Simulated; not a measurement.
All-electron atom: Mn V in [Ar] 3d3.

All-electron calculation, scalar-relativistic Kohn-Sham, LDA (Slater exchange, VWN5 correlation), spin-polarised, spherical densities, finite nucleus; open shells are filled with parallel spins first; Fermi nuclear charge, rms radius 3.7057 fm. Program: a radial shooting solver on a logarithmic mesh with Libxc functionals.

Energy parts (eV):
total: -31354.641
kinetic: 31689.464
electron-nucleus: -73692.348
Hartree: 11958.953
exchange-correlation: -1310.710

Orbitals (lengths in bohr, moments of r in powers of bohr):
| orbital | occ. | eigenvalue (eV) | <r^2> | <r> |
|---|---|---|---|---|
| 1s up | 1 | -6473.407 | 0.005006 | 0.06101 |
| 1s down | 1 | -6473.399 | 0.005006 | 0.06101 |
| 2s up | 1 | -802.9570 | 0.09279 | 0.2803 |
| 2s down | 1 | -801.1523 | 0.09251 | 0.2799 |
| 2p up | 3 | -690.2352 | 0.07545 | 0.2476 |
| 2p down | 3 | -688.8382 | 0.07515 | 0.2472 |
| 3s up | 1 | -143.5901 | 0.7989 | 0.8336 |
| 3s down | 1 | -139.8441 | 0.8052 | 0.8367 |
| 3p up | 3 | -112.0800 | 0.8843 | 0.8697 |
| 3p down | 3 | -108.4214 | 0.8952 | 0.8746 |
| 3d up | 3 | -62.4694 | 1.128 | 0.9591 |
| 3d down | 0 | -58.9224 | 1.176 | 0.9769 |
| 4s up | 0 | -42.6623 | 5.019 | 2.112 |
| 4s down | 0 | -41.2644 | 5.219 | 2.154 |
| 4p up | 0 | -34.6476 | 6.200 | 2.342 |
| 4p down | 0 | -33.5022 | 6.502 | 2.398 |
| 4d up | 0 | -23.1302 | 9.875 | 2.935 |
| 4d down | 0 | -22.4008 | 10.54 | 3.034 |
| 4f up | 0 | -15.3708 | 15.58 | 3.706 |
| 4f down | 0 | -15.0298 | 16.71 | 3.846 |

The highest occupied level is 3d up at -62.469 eV. The electron density at the nucleus is 1.318e+04 e/bohr^3 (large components only). For comparison, the ionisation energy in NIST's Atomic Spectra Database is 72.4 eV (semi-empirical). In exact Kohn-Sham theory the highest level is minus the ionisation energy, but local and semilocal functionals leave it too shallow, through self-interaction and a potential that decays too fast; potentials with the right tail come closer.

The run behind this took 0.28 s of wall time on one thread of Intel Xeon Platinum 8259CL. The host was shared with other jobs, which can slow a run.
